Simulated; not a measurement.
`B[SiH2]CS[SiH3]` + `B[SiH](O)[SiH3]` → `B[SiH]([SiH3])O[SiH3]` + `B[SiH2]CS`  (ligand exchange at the Si–S bond)

Computed with an electronic-structure code on PBE0-D4/def2-TZVP structures; ΔE is electronic, products minus reactants. CCSD(T)/CBS adds triple-zeta CCSD(T) − MP2 to the extrapolated MP2 energy (def2 sets, frozen cores). One conformer a species, not always the lowest.

`B[SiH2]CS[SiH3]`:

Z-matrix (Å, degrees):
```
Si
C 1 1.887
B 1 2.011 2 114.7
H 1 1.490 2 108.3 3 -123.7
H 1 1.493 2 108.9 3 119.5
S 2 1.828 1 112.9 3 -179.9
H 2 1.093 1 111.9 3 -55.1
H 2 1.093 1 109.7 3 62.8
H 3 1.197 1 119.5 2 -172.7
H 3 1.197 1 123.4 2 8.7
Si 6 2.125 2 100.8 1 85.0
H 11 1.488 6 110.0 2 54.9
H 11 1.483 6 105.4 2 174.1
H 11 1.486 6 113.1 2 -65.9
```

`B[SiH](O)[SiH3]`:

```xyz
11

B    -1.063   -1.236    1.170
Si   -0.591   -0.247   -0.484
O    -0.094   -1.255   -1.703
Si    1.127    1.241    0.167
H    -0.792   -2.385    1.352
H    -1.569   -0.628    2.068
H    -1.718    0.624   -0.943
H     0.185   -0.846   -2.523
H     2.231    0.538    0.875
H     1.703    1.897   -1.042
H     0.582    2.296    1.064
```

`B[SiH]([SiH3])O[SiH3]`:

```xyz
14

B    -0.062   -2.515   -0.482
Si   -0.467   -0.692    0.194
Si   -0.914    0.611   -1.726
O     0.743   -0.017    1.085
Si    1.234    1.370    1.796
H     1.026   -3.009   -0.447
H    -0.938   -3.123   -1.026
H    -1.728   -0.688    0.997
H    -2.127    0.084   -2.408
H     0.224    0.579   -2.684
H    -1.158    2.028   -1.337
H     2.544    1.120    2.444
H     1.379    2.444    0.777
H     0.246    1.809    2.817
```

`B[SiH2]CS`:

Cartesian coordinates in Å:
```
B 0.468 -2.180 0.008
Si -0.093 -0.398 0.745
C -0.080 0.982 -0.542
S -0.602 2.543 0.201
H 0.779 -2.351 -1.134
H 0.499 -3.132 0.733
H -1.467 -0.522 1.315
H 0.820 -0.030 1.867
H 0.932 1.069 -0.945
H -0.753 0.702 -1.356
H -0.501 3.318 -0.892
```

| level | ΔE (kcal/mol) |
| --- | --- |
| MP2/def2-TZVPP | -12.0 |
| SCS-MP2/def2-QZVPP | -13.4 |

Task: What does CCSD(T)/CBS give? (An estimate is asked.)

Result: the program gave: -11.9 kcal/mol. The listed levels differ from it by -0.1, -1.5 kcal/mol.

Largest T1 diagnostic among the species: 0.014.

In def2-TZVPP, CCSD(T) changes the Hartree–Fock value by +5.3 kcal/mol (the triples alone add +1.1 kcal/mol) and MP2 changes it by +5.8 kcal/mol. From PBE to PBE0 (25 % exact exchange), in def2-TZVPP and without D4, ΔE moves by −1.4 kcal/mol.

CCSD(T)/CBS has its own doubt, a few kJ/mol and more with outer-core shells, so smaller differences from it don't rank the levels.

Wall times of runs on species here (11 to 14 atoms): PBE0-D4/def2-TZVPP single point (4 runs), 3.6 to 6 s each; MP2/def2-QZVPP single point (4 runs), 29 to 38 s each; PBE0-D4/def2-TZVP relaxation (4 runs), 35 s to 1.9 min each; PBE0-D4/def2-TZVP vibrational analysis (3 runs), 2.7 to 3.8 min each; CCSD(T)/def2-TZVPP single point (4 runs), 8.5 to 13 min each. They ran on 2 to 4 threads of various Arm Neoverse and Intel Xeon processors. The hosts were shared, and the program was a development build.
